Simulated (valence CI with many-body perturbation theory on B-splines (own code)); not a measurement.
# Forbidden lines of At XXXVII

Method: relativistic CI+MBPT: three valence electrons over a frozen Dirac-Fock core [Kr] 4d10, a basis of 7 s, 7 p, 7 d, 7 f, 4 g, 2 h functions for each j, with the one-electron correlation potential Σ1 (screened to all orders), the two-electron term Σ2, the three-electron term Σ3, Breit, model QED; selected single and double excitations, second order for the rest, scaled by the run's own slope (own B-spline code, finite nucleus).

No measured spectrum was set against this ion. As an estimate, large intervals hold to a few tenths of a per cent, small ones and those within an open d or f shell to about a per cent. Excitations out of the core, of the other parity, are not computed and may begin above about 211 eV (a cautious bound); beyond it only levels of the ground parity were kept, without lifetimes.

Lines 1 to 50 of 120 in falling wavelength, among levels below 211.41 eV, chosen from the decays that carry over 1 % of a level's rate. Wavelengths and rates use the calculated energies. S is in atomic units (e²a₀⁴ for E2 and M2, e²a₀⁶ for E3), for M1 in squared Bohr magnetons. Weak lines are less certain than strong ones. Lines between different terms over intervals too small for the method are left out, as are lines whose strength nearly cancels.

Levels are named by their leading jj configuration (3d3/2^4 stands for four electrons in 3d with j = 3/2), which in mixed levels can hold well under half, so a name can repeat and another be missing. Letters in brackets count levels of one name in rising energy.

```
λ vac (nm)                       Upper                       Lower  Type   A (s⁻¹)  S (a.u.)
     534.4   (4f5/2^2 4f7/2) J=7/2 [a]   (4f5/2^2 4f7/2) J=9/2 [a]    M1  8.48e+01  3.84e+00
     457.5   (4f5/2^2 4f7/2) J=5/2 [b]   (4f5/2^2 4f7/2) J=7/2 [b]    M1  6.55e+01  1.40e+00
     421.4   (4f5/2^2 4f7/2) J=9/2 [b]   (4f5/2^2 4f7/2) J=7/2 [b]    M1  2.29e+02  6.37e+00
     414.9      (4f5/2 4f7/2^2) J=15/2  (4f5/2 4f7/2^2) J=13/2 [a]    M1  9.60e+01  4.07e+00
     406.7      (4f5/2^2 4f7/2) J=15/2      (4f5/2^2 4f7/2) J=13/2    M1  2.43e+02  9.72e+00
     388.4       (4f5/2 4f7/2^2) J=1/2   (4f5/2 4f7/2^2) J=3/2 [a]    M1  1.78e+02  7.73e-01
     362.6   (4f5/2^2 4f7/2) J=5/2 [a]             (4f5/2^3) J=5/2    M1  1.39e+02  1.47e+00
     357.2             (4f5/2^3) J=5/2             (4f5/2^3) J=3/2    M1  7.76e+01  7.87e-01
     347.5   (4f5/2^2 4f7/2) J=9/2 [a]  (4f5/2^2 4f7/2) J=11/2 [a]    M1  1.61e+02  2.50e+00
     345.2   (4f5/2^2 4f7/2) J=3/2 [a]             (4f5/2^3) J=5/2    M1  7.67e+01  4.68e-01
     288.9  (4f5/2 4f7/2^2) J=11/2 [a]  (4f5/2^2 4f7/2) J=11/2 [b]    M1  8.93e+01  9.58e-01
     275.0      (4f5/2^2 4f7/2) J=13/2  (4f5/2^2 4f7/2) J=11/2 [a]    M1  1.40e+03  1.51e+01
     273.7   (4f5/2 4f7/2^2) J=3/2 [a]   (4f5/2^2 4f7/2) J=5/2 [b]    M1  4.09e+02  1.25e+00
     269.5  (4f5/2 4f7/2^2) J=11/2 [b]   (4f5/2 4f7/2^2) J=9/2 [a]    M1  5.95e+02  5.18e+00
     267.8   (4f5/2 4f7/2^2) J=7/2 [b]   (4f5/2 4f7/2^2) J=7/2 [a]    M1  4.53e+01  2.58e-01
     260.5   (4f5/2 4f7/2^2) J=3/2 [b]   (4f5/2 4f7/2^2) J=3/2 [a]    M1  1.34e+02  3.51e-01
     260.2  (4f5/2 4f7/2^2) J=13/2 [b]  (4f5/2 4f7/2^2) J=11/2 [a]    M1  1.20e+02  1.09e+00
     259.3       (4f5/2^2 4f7/2) J=1/2   (4f5/2^2 4f7/2) J=3/2 [a]    M1  3.28e+02  4.24e-01
     254.0   (4f5/2^2 4f7/2) J=3/2 [b]   (4f5/2^2 4f7/2) J=3/2 [a]    M1  7.22e+02  1.75e+00
     245.3   (4f5/2^2 4f7/2) J=3/2 [b]   (4f5/2^2 4f7/2) J=5/2 [a]    M1  1.59e+02  3.49e-01
     236.8   (4f5/2^2 4f7/2) J=9/2 [b]   (4f5/2^2 4f7/2) J=7/2 [a]    M1  1.22e+02  5.99e-01
     232.4   (4f5/2^2 4f7/2) J=5/2 [b]   (4f5/2^2 4f7/2) J=5/2 [a]    M1  1.90e+02  5.30e-01
     227.8   (4f5/2 4f7/2^2) J=9/2 [a]   (4f5/2^2 4f7/2) J=7/2 [b]    M1  7.00e+02  3.07e+00
     210.6   (4f5/2 4f7/2^2) J=7/2 [a]   (4f5/2^2 4f7/2) J=7/2 [b]    M1  2.41e+02  6.69e-01
     209.9  (4f5/2^2 4f7/2) J=11/2 [b]      (4f5/2^2 4f7/2) J=13/2    M1  2.14e+02  8.81e-01
     205.1   (4f5/2^2 4f7/2) J=7/2 [b]             (4f5/2^3) J=5/2    M1  3.62e+03  9.26e+00
     200.8      (4f5/2 4f7/2^2) J=17/2      (4f5/2 4f7/2^2) J=15/2    M1  8.26e+02  4.46e+00
     195.8   (4f5/2 4f7/2^2) J=5/2 [a]   (4f5/2^2 4f7/2) J=3/2 [b]    M1  6.79e+02  1.13e+00
     192.0      (4f5/2 4f7/2^2) J=15/2      (4f5/2^2 4f7/2) J=15/2    M1  2.26e+03  9.49e+00
     190.2  (4f5/2 4f7/2^2) J=13/2 [a]      (4f5/2^2 4f7/2) J=13/2    M1  1.11e+03  3.95e+00
     182.1   (4f5/2 4f7/2^2) J=9/2 [b]   (4f5/2^2 4f7/2) J=9/2 [b]    M1  2.08e+03  4.65e+00
     181.1  (4f5/2^2 4f7/2) J=11/2 [b]   (4f5/2^2 4f7/2) J=9/2 [a]    M1  7.12e+02  1.88e+00
     179.9   (4f5/2^2 4f7/2) J=5/2 [a]             (4f5/2^3) J=3/2    M1  3.08e+03  3.99e+00
     175.5   (4f5/2^2 4f7/2) J=3/2 [a]             (4f5/2^3) J=3/2    M1  2.88e+03  2.31e+00
     174.6  (4f5/2 4f7/2^2) J=11/2 [b]   (4f5/2^2 4f7/2) J=9/2 [b]    M1  5.74e+02  1.36e+00
     168.1  (4f5/2^2 4f7/2) J=11/2 [a]             (4f5/2^3) J=9/2    M1  6.98e+03  1.48e+01
     164.1   (4f5/2^2 4f7/2) J=9/2 [b]   (4f5/2^2 4f7/2) J=9/2 [a]    M1  1.51e+03  2.47e+00
     163.7   (4f5/2 4f7/2^2) J=7/2 [b]   (4f5/2^2 4f7/2) J=9/2 [b]    M1  2.00e+02  2.60e-01
     160.2   (4f5/2 4f7/2^2) J=9/2 [a]   (4f5/2^2 4f7/2) J=7/2 [a]    M1  2.18e+03  3.32e+00
     158.8   (4f5/2 4f7/2^2) J=7/2 [b]   (4f5/2^2 4f7/2) J=5/2 [b]    M1  2.89e+03  3.43e+00
     158.7  (4f5/2 4f7/2^2) J=11/2 [b]  (4f5/2^2 4f7/2) J=11/2 [b]    M1  3.28e+03  5.83e+00
     154.9       (4f5/2 4f7/2^2) J=1/2   (4f5/2^2 4f7/2) J=3/2 [b]    M1  4.07e+03  1.12e+00
     153.0       (4f5/2 4f7/2^2) J=1/2       (4f5/2^2 4f7/2) J=1/2    M1  6.22e+02  1.65e-01
     151.8             (4f7/2^3) J=9/2  (4f5/2 4f7/2^2) J=11/2 [a]    M1  8.03e+02  1.04e+00
     151.5   (4f5/2 4f7/2^2) J=7/2 [a]   (4f5/2^2 4f7/2) J=7/2 [a]    M1  2.29e+03  2.36e+00
     148.7            (4f7/2^3) J=15/2      (4f5/2 4f7/2^2) J=15/2    M1  3.74e+03  7.30e+00
     146.8  (4f5/2 4f7/2^2) J=13/2 [b]  (4f5/2 4f7/2^2) J=13/2 [a]    M1  5.20e+02  8.55e-01
     146.3   (4f5/2^2 4f7/2) J=3/2 [b]             (4f5/2^3) J=5/2    M1  1.51e+03  7.01e-01
     145.6   (4f5/2 4f7/2^2) J=7/2 [a]   (4f5/2^2 4f7/2) J=5/2 [a]    M1  6.48e+03  5.94e+00
     141.6   (4f5/2^2 4f7/2) J=5/2 [b]             (4f5/2^3) J=5/2    M1  2.22e+03  1.40e+00
```

The run behind this took 68 s on one thread of Intel Xeon at 2.3 GHz. The host was shared, so the time is rough.
